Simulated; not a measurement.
Br+, configuration [Ar] 3d10 4s2 4p3 5p1 (not the ground configuration).

All-electron calculation, scalar-relativistic Kohn-Sham, BLYP, spin-polarised, spherical densities, finite nucleus; open shells are filled with parallel spins first; Fermi nuclear charge, rms radius 4.1629 fm. Program: a radial shooting solver on a logarithmic mesh with Libxc functionals.

Energy parts (eV):
| part | energy |
|---|---|
| total | -70909.900 |
| kinetic | 72448.517 |
| electron-nucleus | -170394.078 |
| Hartree | 29539.954 |
| exchange-correlation | -2504.293 |

Orbitals (lengths in bohr, moments of r in powers of bohr):
[
 {"orbital": "1s up", "occ.": "1", "eigenvalue (eV)": "-13339.40", "<r>": "0.04275"},
 {"orbital": "1s down", "occ.": "1", "eigenvalue (eV)": "-13339.17", "<r>": "0.04275"},
 {"orbital": "2s up", "occ.": "1", "eigenvalue (eV)": "-1751.490", "<r>": "0.1895"},
 {"orbital": "2s down", "occ.": "1", "eigenvalue (eV)": "-1751.358", "<r>": "0.1895"},
 {"orbital": "2p up", "occ.": "3", "eigenvalue (eV)": "-1547.312", "<r>": "0.1654"},
 {"orbital": "2p down", "occ.": "3", "eigenvalue (eV)": "-1547.089", "<r>": "0.1654"},
 {"orbital": "3s up", "occ.": "1", "eigenvalue (eV)": "-255.7984", "<r>": "0.5516"},
 {"orbital": "3s down", "occ.": "1", "eigenvalue (eV)": "-255.4908", "<r>": "0.5514"},
 {"orbital": "3p up", "occ.": "3", "eigenvalue (eV)": "-191.3477", "<r>": "0.5642"},
 {"orbital": "3p down", "occ.": "3", "eigenvalue (eV)": "-191.0037", "<r>": "0.5638"},
 {"orbital": "3d up", "occ.": "5", "eigenvalue (eV)": "-84.6933", "<r>": "0.5906"},
 {"orbital": "3d down", "occ.": "5", "eigenvalue (eV)": "-84.2611", "<r>": "0.5879"},
 {"orbital": "4s up", "occ.": "1", "eigenvalue (eV)": "-37.0487", "<r>": "1.591"},
 {"orbital": "4s down", "occ.": "1", "eigenvalue (eV)": "-34.3369", "<r>": "1.598"},
 {"orbital": "4p up", "occ.": "3", "eigenvalue (eV)": "-23.4571", "<r>": "1.857"},
 {"orbital": "4p down", "occ.": "0", "eigenvalue (eV)": "-20.8717", "<r>": "1.901"},
 {"orbital": "5p up", "occ.": "1", "eigenvalue (eV)": "-5.6041", "<r>": "5.257"}
]

The highest occupied level is 5p up at -5.604 eV. The configuration is held as typed, so some empty levels lie below it. The electron density at the nucleus is 4.501e+04 e/bohr^3 (large components only).

Cost: the calculation behind this needed 0.21 s of wall time on one thread (processor not recorded).
